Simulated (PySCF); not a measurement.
Al(H)2(Cl)(HOMe) (CH₆AlClO), SMILES CO.[AlH2][Cl] (of its parts, which are bonded in the computed structure), neutral, multiplicity 1.

Geometry optimised at PBE-D3(BJ)/def2-SVP.

Method: PySCF with PBE-D3(BJ)/def2-SVP.

Frequencies are harmonic and unscaled.

```
mode  ν (cm⁻¹)  IR (km/mol)    moving atoms (share of kinetic energy)
----  --------  -----------  ----------------------------------------
1           69          1.1  H 28 %, C 26 %, Cl 17 %, O 16 %, Al 13 %
2          111         10.9                    H 75 %, O 12 %, C 10 %
3          142          3.6           H 33 %, Cl 23 %, C 18 %, O 18 %
4          225          2.8                   H 41 %, O 32 %, Al 12 %
5          360         79.4                   H 38 %, Al 30 %, O 24 %
6          413         34.5                   H 57 %, O 25 %, Al 13 %
7          480         31.9                  H 39 %, Al 30 %, Cl 28 %
8          493         17.7                  H 62 %, Al 18 %, Cl 13 %
9          513         92.7                           H 79 %, Al 15 %
10         691        347.5                            H 89 %, Al 9 %
11         764        271.6                                    H 93 %
12        1011         51.3                    C 48 %, O 39 %, H 13 %
13        1058         74.8                                    H 84 %
14        1135          0.7                            H 78 %, C 17 %
15        1300         27.7                    H 75 %, C 14 %, O 11 %
16        1403          1.1                             H 91 %, C 8 %
17        1423          7.4                                    H 95 %
18        1430          7.3                                    H 97 %
19        1854        215.9                                    H 96 %
20        1865        193.9                                    H 97 %
21        2978         30.2                                    H 97 %
22        3081         10.6                            H 90 %, C 10 %
23        3112          0.3                            H 90 %, C 10 %
24        3703         95.4                                    H 94 %
```
